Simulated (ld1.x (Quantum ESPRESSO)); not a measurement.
# Pt: excitation energies, all-electron against RRKJ

- Element: Pt
- Generator: ld1.x (Quantum ESPRESSO) 7.5
- Type: norm-conserving RRKJ (Kleinman–Bylander form)
- Functional: PBE
- Relativity: scalar-relativistic
- Frozen core: [Kr] 4d10 4f14
- Valence charge: 18
- Reference configuration: 5s2 5p6 5d9 6s0 6p0 (charge +1)
- Partial waves: 5s (bound): rc 1.65 bohr; 5p (bound): rc 1.85 bohr; 5d (bound): rc 2.05 bohr
- Local potential: the d channel
- Core correction: Bessel-smoothed model core, default radius (core density twice the valence density)
- rho0: 0.01

Energies are relative to the spin-unpolarised reference configuration 5s2 5p6 5d9 6s0 6p0; without spin polarisation the order of configurations can differ from experiment. Not all tests gave a result: 4 of 7 tests not solved or not reliable. Left out of the table: 5s2 5p6 5d9 6s1 6p0 (solver errors, printed error -3.5 eV); 5s2 5p5 5d9 6s1 6p0 (solver errors, printed error -4.3 eV); 5s2 5p6 5d9.5 6s0.5 6p0 (solver errors, printed error -847 meV); 5s2 5p6 5d8 6s1 6p1 (solver errors, printed error -9.5 eV). The frozen-core shift is the all-electron ΔE with the core orbitals held at their reference shape minus the fully relaxed ΔE.

| valence configuration | charge | ΔE all-electron (eV) | error AE − PS (meV) | frozen-core shift (meV) |
| --- | --- | --- | --- | --- |
| 5s2 5p6 5d8 6s0 6p0 | +2 | 19.966 | -3.4 | +0.7 |
| 5s2 5p6 5d7 6s0 6p0 | +3 | 52.182 | -14 | +9.9 |
| 5s2 5p6 5d6 6s0 6p0 | +4 | 97.835 | -37 | +39 |

Levels in the configuration 5s2 5p6 5d6 6s0 6p0:

```csv
level,all-electron (eV),pseudo (eV)
5s,-152.566,-152.561
5p,-106.026,-106.060
5d,-52.729,-52.743
```

Note: ghost state, extra bound levels that the all-electron valence spectrum of the same l lacks: s at -654.8 eV. A true bound ghost makes a file unfit for plane-wave use.

The calculation behind this took 4.3 s on one thread (processor not recorded).
